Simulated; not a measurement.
Ac, configuration [Rn] 6d1 7s2. All-electron calculation, scalar-relativistic Kohn-Sham, PBE, spin-unpolarised, spherical densities, point nucleus. Program: a radial shooting solver on a logarithmic mesh with Libxc functionals.

Unscreened Slater integrals over Kohn-Sham orbitals (hartree).

integral       value
F0(6d,6d)    0.25614
F2(6d,6d)    0.12991
F4(6d,6d)   0.084475
F0(6d,7s)    0.22539
G2(6d,7s)   0.092465
F0(6d,6p)    0.31456
F2(6d,6p)    0.13446
G1(6d,6p)    0.13555
G3(6d,6p)   0.084387
F0(6d,6s)    0.32559
G2(6d,6s)   0.061249
F0(7s,7s)    0.20789
F0(7s,6p)    0.25614
G1(7s,6p)   0.024180
F0(7s,6s)    0.26174
G0(7s,6s)  0.0099971
F0(6p,6p)    0.45585
F2(6p,6p)    0.24885
F0(6p,6s)    0.49857
G1(6p,6s)    0.31107
F0(6s,6s)    0.56206

Derived for the open shells (J is the average intra-shell exchange parameter used in DFT+U). 6d: Racah B = F2/49 - 5 F4/441 = 0.001693 hartree, C = 35 F4/441 = 0.006704 hartree, C/B = 3.96, F4/F2 = 0.650, J = (F2 + F4)/14 = 0.01531 hartree.

The calculation behind this took 0.14 s of wall time on one thread (processor not recorded).
